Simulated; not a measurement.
Values are calculated unless marked as measured or tabulated.
Valence configurations of the polonium ion Po2+. Code: a radial shooting solver on a logarithmic mesh with Libxc functionals. Model: scalar-relativistic Kohn-Sham, PBE, spin-polarised, spherical densities, finite nucleus; open shells are filled with parallel spins first (spin-orbit coupling, left out, can overturn this in heavy ions); Fermi nuclear charge, rms radius 5.5628 fm. Energies are relative to [Hg] 6p2; eigenvalues in eV for spin up.

valence                     E (eV)  moment (Bohr magnetons)    e(4f)    e(5d)    e(6p)    e(6s)
[Hg] 6p2                     0.000                        2  -191.53  -51.558  -21.862  -34.558
[Xe] 4f14 5d10 6s1 6p3      10.659                        4  -193.16  -53.218  -23.096  -36.101
[Xe] 4f14 5d10 6s1.5 6p2.5   5.477                        3  -192.36  -52.406  -22.507  -35.354
[Xe] 4f14 5d9 6s2 6p3       30.624                        4  -198.40  -56.900  -23.745  -37.305
[Xe] 4f13 5d10 6s1.5 6p3.5  185.84                        4  -214.53  -59.581  -24.273  -38.129
[Xe] 4f14 5d10 6p4          26.080                        2  -195.09  -54.763  -23.413        -
[Xe] 4f13.5 5d9.5 6s2 6p3   103.31                        4  -205.98  -57.824  -23.826  -37.449
[Xe] 4f14 5d9.5 6s1.5 6p3   20.453                        4  -195.77  -55.055  -23.427  -36.707
[Xe] 4f13.5 5d10 6s2 6p2.5  87.109                        3  -202.51  -55.132  -22.897  -36.086

NIST lists [Hg] 6p2 as the ground configuration; this level of theory agrees among the configurations tried. The energies are those of spherical high-spin densities, not of single terms.

Time and hardware: 9 timed runs behind this took 0.38 to 0.4 s of wall time each (median 0.39 s), on one thread (processor not recorded).
